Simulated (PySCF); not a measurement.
Spectrum to structure. Computed with TDDFT CAM-B3LYP/def2-SVPD, vertical, gas phase, core orbitals frozen in the response in PySCF 2.14.0, density-fitted response routines. Geometries: PBE0-D3(BJ)/def2-SVP, one conformer each.

| state | E (eV) | λ (nm) | f |
| --- | --- | --- | --- |
| S1 | 4.10 | 302.7 | 0.0003 |
| S2 | 6.74 | 183.8 | 0.0070 |
| S3 | 7.34 | 168.9 | 0.180 |
| S4 | 7.38 | 168.0 | 0.027 |
| S5 | 7.51 | 165.1 | 0.0076 |
| S6 | 7.62 | 162.6 | 0.087 |

Question: Which candidate is it?
A. `C=N[SiH2]C1CC1`
B. `CC[SiH](N)N`
C. `[H][Si]([H])(NC)NC`

Answer: A. Its S1, at 4.10 eV, is the lowest among the candidates; the nearest of the others has S1 at 6.09 eV. S1 is HOMO→LUMO (98%). Löwdin shares by element: HOMO nitrogen 58%, carbon 16% or more, silicon 9%, hydrogen 7% or more; LUMO carbon 41% or more, nitrogen 34%, hydrogen 15% or more. At the same level the other candidates give, for their lowest levels:
- `[H][Si]([H])(NC)NC`: 6.09 eV (f 0.004); 6.14 eV (f 0.002); 6.76 eV (f 0.015); 6.89 eV (f 0.035); 7.28 eV (f 0.050); T1 5.86 eV; HOMO -7.98, LUMO 1.32 eV
- `CC[SiH](N)N`: 6.53 eV (f 0.046); 6.64 eV (f 0.032); 7.37 eV (f 0.003); 7.55 eV (f 0.006); 7.73 eV (f 0.050); HOMO -8.42, LUMO 1.23 eV

The values belong to the conformer `[CH2:1]=[N:2][SiH2:3][CH:4]1[CH2:5][CH2:6]1`: C1–N2–Si3–C4 -119°, N2–Si3–C4–C5 85°.
Triplets come from the Tamm–Dancoff approximation.

Time and hardware: 3 timed runs behind this (TDDFT CAM-B3LYP/def2-SVPD; inputs of 15 atoms) took 53 to 92 s of wall time each, on one thread of Arm Neoverse N1 (where recorded). Some hosts were shared, so the times are rough.
